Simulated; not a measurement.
Program: an electronic-structure code.

Input:

```yaml
crystal:
  periodic: [false, false, false]
  atoms:
    - { symbol: "N", position_ang: [-0.230574, 2.310634, 1.035856] }
    - { symbol: Si, position_ang: [-0.758534, 0.767936, 0.389899] }
    - { symbol: C, position_ang: [0.758727, -0.2306, -0.170426] }
    - { symbol: Si, position_ang: [0.477492, -1.962061, -0.856361] }
    - { symbol: Cl, position_ang: [-0.712314, -1.907703, -2.586857] }
    - { symbol: H, position_ang: [0.267243, 2.33398, 1.926008] }
    - { symbol: H, position_ang: [-0.895235, 3.083458, 1.00176] }
    - { symbol: H, position_ang: [-1.654879, 1.096211, -0.762693] }
    - { symbol: H, position_ang: [-1.527059, -0.10073, 1.355698] }
    - { symbol: H, position_ang: [1.431816, -0.353446, 0.700424] }
    - { symbol: H, position_ang: [1.319764, 0.367651, -0.908012] }
    - { symbol: H, position_ang: [1.77105, -2.606687, -1.245605] }
    - { symbol: H, position_ang: [-0.226997, -2.833342, 0.135109] }
basis:
  gaussian: { orbitals: def2-mTZVP }
hamiltonian:
  xc: revpbe
neb:
  order_check: false
  images: 5
  f_tol: 0.03
  max_iterations: 8
  max_displacement: 0.02
  optimiser: lbfgs
  final_atoms:
    - { symbol: "N", position_ang: [-0.88342622, 1.01410211, 1.47084372] }
    - { symbol: Si, position_ang: [-0.30517399, 1.33434311, -0.1510847] }
    - { symbol: C, position_ang: [0.90758109, -0.01681943, -0.73174341] }
    - { symbol: Si, position_ang: [0.50628803, -1.80139237, -0.28632941] }
    - { symbol: Cl, position_ang: [-1.53651873, -2.21953715, -0.60870825] }
    - { symbol: H, position_ang: [-1.63691315, 0.34026128, 1.60779553] }
    - { symbol: H, position_ang: [-1.0239591, 1.81420399, 2.08605327] }
    - { symbol: H, position_ang: [0.4134433, 2.65014545, -0.07270912] }
    - { symbol: H, position_ang: [-1.38227812, 1.44306214, -1.19713171] }
    - { symbol: H, position_ang: [1.90160281, 0.19537871, -0.29621997] }
    - { symbol: H, position_ang: [1.01713324, 0.06544354, -1.82746216] }
    - { symbol: H, position_ang: [1.26670848, -2.77210225, -1.1345236] }
    - { symbol: H, position_ang: [0.77601236, -2.08178813, 1.15601981] }
  initial_path: idpp
  relax_end_points: true
```

Launched with:

```bash
$ dft run input.yaml --threads 2 --pin off --max-ram 3072MiB --backend cpu --events-out ev --progress --plain --runs-dir out
```

Q: What happens when this is run?

A: The program refused the input.

```
Error: invalid value for `basis.gaussian`: such a run doesn't read neb.relax_end_points; remove what it names
```

The revPBE/def2-mTZVP path search behind this (13 atoms in its input) lasted 0.03 s of wall time on 2 threads of Intel Xeon Platinum 8488C (Sapphire Rapids). The host was shared, so the time is rough. The program was a development build.
